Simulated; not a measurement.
A set of 12 reactions (redistribution), with CCSD(T)/CBS values in kJ/mol:

```json
{"reaction": "`C=C[CH2][InH][Cl]` + `CB(F)I` → `[Cl][InH][I]` + `C=CCB(C)F`", "ΔE": "-92.8"}
{"reaction": "`[NH2][AlH][SiH2]S` + `C[O][Ga]([F])[SH]` → `C[O][AlH][SiH2]S` + `[NH2][Ga]([F])[SH]`", "ΔE": "-30.6"}
{"reaction": "`[SH][GeH]` + `SB(S)S` → `[SH][Ge][SH]` + `SBS`", "ΔE": "-55.3"}
{"reaction": "`[NH2][AlH][SiH2][SiH2]Cl` + `[TeH][SiH]1CO1` → `[NH2][AlH][SiH2][TeH]` + `Cl[SiH2][SiH]1CO1`", "ΔE": "15.9"}
{"reaction": "`C[SiH2]N(C)C` + `NB[SiH2][SiH3]` → `CN(C)[SiH3]` + `CB(N)[SiH2][SiH3]`", "ΔE": "1.0"}
{"reaction": "`N[SiH](Cl)Br` + `N[SiH2]S[SiH](N)F` → `N[SiH2]S[SiH](N)Cl` + `N[SiH](F)Br`", "ΔE": "-4.6"}
{"reaction": "`[F][SnH]([SiH3])[Cl]` + `C=CO[SiH2]C` → `[CH3][SnH]([SiH3])[Cl]` + `C=CO[SiH2]F`", "ΔE": "-77.8"}
{"reaction": "`C#[C][InH2]` + `N[SiH2][AlH2]` → `C#[C][InH][NH2]` + `[AlH2][SiH3]`", "ΔE": "6.6"}
{"reaction": "`[CH3][SnH]1[NH][SiH2]1` + `[OH][GeH]([SiH3])[SH]` → `[OH][SnH]1[NH][SiH2]1` + `[CH3][GeH]([SiH3])[SH]`", "ΔE": "-0.1"}
{"reaction": "`C[O][In]([Cl])[Br]` + `O[SiH](O)CCl` → `C[O][In]([OH])[Br]` + `O[SiH](Cl)CCl`", "ΔE": "86.5"}
{"reaction": "`C[CH2][Cd][NH2]` + `C[SiH](F)S` → `C[CH2][Cd][CH3]` + `N[SiH](F)S`", "ΔE": "-47.9"}
{"reaction": "`N[SiH](N)[GeH3]` + `[OH][GeH]([F])[SH]` → `N[SiH](N)S` + `[OH][GeH]([F])[GeH3]`", "ΔE": "-37.4"}
```

Calculated with an electronic-structure code (gas phase, PBE0-D4/def2-TZVP geometries, no zero-point term in ΔE). CCSD(T)/CBS is the MP2 limit (def2-TZVPP, def2-QZVPP) plus CCSD(T) − MP2 in def2-TZVPP, frozen cores. This one scheme is used for every species. DFT in def2-TZVPP. B3LYP here is the variant with VWN-RPA as its local correlation; programs differ in this. Elements past krypton have def2 core potentials. For Br, Cd, Ga, Ge, I, In, Sn, Te outer-core shells are correlated without core-valence functions, which leaves a few kJ/mol of doubt a bond. Scalar relativity is left out up to krypton. Each species was taken in one conformer, which may not be the lowest.

Question: Give the mean, mean absolute and largest difference (level minus CCSD(T)/CBS, kJ/mol) for: PBE-D4, B3LYP-D4, ωB97X-V, ωB97M-V, B2PLYP, PBE, r2SCAN, B3LYP, MP2/def2-TZVPP, SCS-MP2/def2-TZVPP, CCSD/def2-TZVPP, CCSD(T)/def2-TZVPP, MP2/def2-QZVPP, HF/CBS(def2). (Estimate.)

Answer: The calculation gave: 
```json
{"level": "PBE-D4", "mean": "2.5", "mean absolute": "5.0", "largest": "18.3"}
{"level": "B3LYP-D4", "mean": "1.4", "mean absolute": "2.7", "largest": "10.1"}
{"level": "ωB97X-V", "mean": "1.7", "mean absolute": "2.8", "largest": "10.7"}
{"level": "ωB97M-V", "mean": "1.3", "mean absolute": "2.8", "largest": "10.4"}
{"level": "B2PLYP", "mean": "0.7", "mean absolute": "2.1", "largest": "4.7"}
{"level": "PBE", "mean": "2.3", "mean absolute": "5.0", "largest": "16.7"}
{"level": "r2SCAN", "mean": "2.2", "mean absolute": "3.0", "largest": "11.9"}
{"level": "B3LYP", "mean": "1.0", "mean absolute": "3.7", "largest": "7.6"}
{"level": "MP2/def2-TZVPP", "mean": "0.4", "mean absolute": "2.9", "largest": "9.8"}
{"level": "SCS-MP2/def2-TZVPP", "mean": "0.8", "mean absolute": "2.5", "largest": "-6.6"}
{"level": "CCSD/def2-TZVPP", "mean": "1.1", "mean absolute": "3.0", "largest": "6.6"}
{"level": "CCSD(T)/def2-TZVPP", "mean": "1.4", "mean absolute": "2.6", "largest": "-4.8"}
{"level": "MP2/def2-QZVPP", "mean": "-0.4", "mean absolute": "2.0", "largest": "7.3"}
{"level": "HF/CBS(def2)", "mean": "0.4", "mean absolute": "8.8", "largest": "-32.2"}
```

The largest T1 diagnostic in the set is 0.016, for `C#[C][InH][NH2]` (customary mark 0.02).

CCSD(T)/CBS is a level of theory with its own doubt, and the functionals carry their triple-zeta basis error, so these figures describe this set and don't rank the functionals.

Wall-clock times of runs on species here (4 to 16 atoms): PBE-D4/def2-TZVPP single point (48 runs), 0.95 to 25 s each on 2 to 4 threads, plus one NVIDIA H100 GPU for 4 of the runs; B3LYP-D4/def2-TZVPP single point (48 runs), 1.5 to 16 s each on 2 to 4 threads, plus one NVIDIA H100 GPU for 4 of the runs; wB97X-V/def2-TZVPP single point (48 runs), 2.3 to 23 s each on 2 to 4 threads, plus one NVIDIA H100 GPU for 4 of the runs; CCSD(T)/def2-QZVPP single point (6 runs), 3.9 to 65 s each on 2 threads, plus one NVIDIA H100 GPU for 5 of the runs; PBE0-D4/def2-TZVP relaxation (48 runs), 5.5 s to 2.8 min each on 2 to 4 threads, plus one NVIDIA H100 GPU for 7 of the runs; PBE0-D4/def2-TZVP vibrational analysis (29 runs), 21 s to 4 min each on 2 to 4 threads, plus one NVIDIA H100 GPU for 3 of the runs. They ran on various AMD EPYC, Arm Neoverse and Intel Xeon processors (where recorded). Some hosts and some GPUs were shared, so the times are rough. The program was a development build.
